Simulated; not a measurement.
`C[SiH2][SiH](O)F` + H₂ → `O[SiH](F)[SiH3]` + CH₄ at 500 K and 1 bar (hydrogenolysis of the Si–C bond).

Calculated with an electronic-structure code (gas phase, PBE0-D4/def2-TZVP geometries, no zero-point term in ΔE). CCSD(T)/CBS adds triple-zeta CCSD(T) − MP2 to the extrapolated MP2 energy (def2 sets, frozen cores). This one scheme is used for every species. One conformer a species, not always the lowest.

```csv
species,CCSD(T)/CBS energy (Eh),H − E (kJ/mol),S (J/(mol·K))
`C[SiH2][SiH](O)F`,-795.51430,266.0,457.3
H₂,-1.17544,41.0,145.5
`O[SiH](F)[SiH3]`,-756.23815,178.6,403.0
CH₄,-40.46206,135.6,206.8
```

H − E and S are ideal-gas, rigid-rotor, harmonic terms from PBE0-D4/def2-TZVP, for one conformer and one mirror image of each species. For small species the MP2-based limit differs from directly extrapolated CCSD(T) by up to some mEh (0.8 for H₂); such offsets cancel only in part. 1 Eh = 2625.50 kJ/mol, R = 8.31446 J/(mol·K).

**Question.** By hand: ΔE, ΔH, ΔS and ΔG.

**Answer.** ΔE = (-756.23815) + (-40.46206) − (-795.51430) − (-1.17544) = -0.01047 Eh = -27.5 kJ/mol. Δ(H − E) = 178.6 + 135.6 − 266.0 − 41.0 = 7.2, so ΔH = -20.3 kJ/mol. ΔS = 403.0 + 206.8 − 457.3 − 145.5 = 7.0 J/(mol·K). ΔG = -20.3 − 500 × (7.0)/1000 = -23.8 kJ/mol.

**Question.** By hand: the equilibrium constant, and the temperature at which ΔG would vanish if ΔH and ΔS stayed fixed.

**Answer.** log₁₀ K = −ΔG/(RT ln 10) = 2.5. ΔH and −TΔS have one sign here, so there is no such temperature.

The number of gas molecules stays the same, so ΔS is small and ΔH decides. A doubt of 5 kJ/mol in ΔE shifts log₁₀ K by 0.5 here. Other conformers and mirror images would add mixing entropy, several J/(mol·K) or more a flexible species. Modes under 60 cm⁻¹, often nearly free rotors, make the harmonic entropy too high. These are equilibria of isolated gas molecules and say nothing of rates. Largest T1 diagnostic: 0.013 (customary marks: 0.02 for closed shells, 0.045 for open ones).

ΔS is within the doubt of such terms, so its sign, and with it that verdict, could turn.

Wall-clock times of runs on species here (2 to 12 atoms): PBE0-D4/def2-TZVP relaxation (4 runs), 0.15 s to 7.6 min each; PBE0-D4/def2-TZVP vibrational analysis (4 runs), 0.15 s to 5 min each. They ran on 2 to 4 threads of Arm Neoverse N1 (where recorded). Some hosts were shared with other jobs. The program was a development build.
